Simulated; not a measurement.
Polarisabilities and homonuclear dispersion coefficients (atomic units). All-electron calculation, scalar-relativistic Kohn-Sham, LB94 model potential, spin-unpolarised, spherical densities, finite nucleus; Fermi nuclear charge, rms radius of each element as measured or else 0.836 A^(1/3) + 0.57 fm. Program: a radial shooting solver on a logarithmic mesh with Libxc functionals. Response by self-consistent Sternheimer equations with the Hartree and adiabatic LDA kernel, the relativistic mass of each level held fixed and spin-orbit coupling left out. For heavy and open-shell atoms this level of theory can miss by tens of per cent. "Uncoupled" leaves out the induced potential. Quadrupole and octupole values are given only where no p, d or f shell is open.

species  configuration  alpha1 (bohr^3)  alpha1, uncoupled  alpha2 (bohr^5)  alpha3 (bohr^7)     C6     C8  recommended alpha1
Ar                [Ar]            11.45              17.38            55.00            568.4  67.03   1729    11.083 +/- 0.007
No       [Rn] 5f14 7s2            72.83              125.0             1213            19240  859.6  65850           110 +/- 6
Fm3+         [Rn] 5f11            6.715              14.68                -                -  47.22      -                   -
Zr+       [Kr] 4d2 5s1            43.63              68.63                -                -  335.5      -                   -
Md2+         [Rn] 5f13            8.647              20.87                -                -  62.34      -                   -
Pa3+          [Rn] 5f2            11.66              24.09                -                -  79.40      -                   -
Zn       [Ar] 3d10 4s2            28.20              49.66            189.3             2353  179.8   6855       38.67 +/- 0.3
Cm2+          [Rn] 5f8            12.38              31.83                -                -  88.04      -                   -

Recommended values: Schwerdtfeger and Nagle, table of static dipole polarisabilities (2023 update), measured or computed.

Beside tabulated values, note that spin-unpolarised runs miss the spin-polarisation part of the exchange energy of open shells.

Run times: 8 timed runs behind this took 0.3 to 1.4 s of wall time each (median 1.1 s), on one thread (processor not recorded).
